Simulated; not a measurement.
Program: an electronic-structure code. Geometries: PBE0-D4/def2-TZVP. ΔE: electronic, gas phase. CBS: MP2 limit from def2 TZ/QZ plus the TZ coupled-cluster correction, frozen cores. This one scheme is used for every species. DFT in def2-TZVPP. Each species was taken in one conformer, which may not be the lowest.

Consider the formal exchange of groups at the Al–C bond: `C#CC#[C][AlH2]` + `CO[SiH2]S` → `[AlH2][O][SiH2]S` + `C#CC#CC`.

```tsv
level	ΔE (kJ/mol)	difference from CCSD(T)/CBS
PBE	-175.7	5.9
r2SCAN	-182.0	-0.4
r2SCAN0	-186.1	-4.5
LC-ωPBE	-187.9	-6.3
RPA@PBE/def2-TZVPP	-166.6	15.0
HF/def2-SVP	-181.8	-0.2
MP2/def2-SVP	-186.7	-5.1
MP2/def2-TZVPP	-186.0	-4.4
CCSD(T)/def2-TZVPP	-178.4	3.2
MP2/CBS(def2)	-189.2	-7.6
CCSD(T)/CBS	-181.6	0
```

**Question.** What do rigid-rotor, harmonic-oscillator terms from PBE0-D4/def2-TZVP frequencies (298.15 K, 1 bar) make of the CCSD(T)/CBS value? (An estimate is asked.)

**Answer.** The calculation gave: ΔZPE = +0.4 kJ/mol, ΔH = -181.7 kJ/mol, ΔS = -4 J/(mol·K), ΔG = -180.5 kJ/mol. Modes under 50 cm⁻¹ make the entropy rough.

Largest T1 diagnostic among the species: 0.014.

At CCSD(T), def2-SVP lies +3.0 kJ/mol from the extrapolated value and def2-TZVPP +3.2 kJ/mol. From BLYP to BHLYP (50 % exact exchange), in def2-TZVPP and without D4, ΔE moves by −10.1 kJ/mol.

CCSD(T)/CBS has its own doubt, a few kJ/mol and more with outer-core shells, so smaller differences from it don't rank the levels.

Wall times of runs on species here (8 to 10 atoms): LC-wPBE/def2-TZVPP single point (4 runs), 2.9 to 4.9 s each on 2 threads; PBE0-D4/def2-TZVP vibrational analysis (4 runs), 42 s to 3.7 min each on 2 threads, plus one NVIDIA H100 GPU for one of the runs. They ran on various AMD EPYC, Arm Neoverse and Intel Xeon processors. The hosts and some GPUs were shared, so the times are rough. The program was a development build.
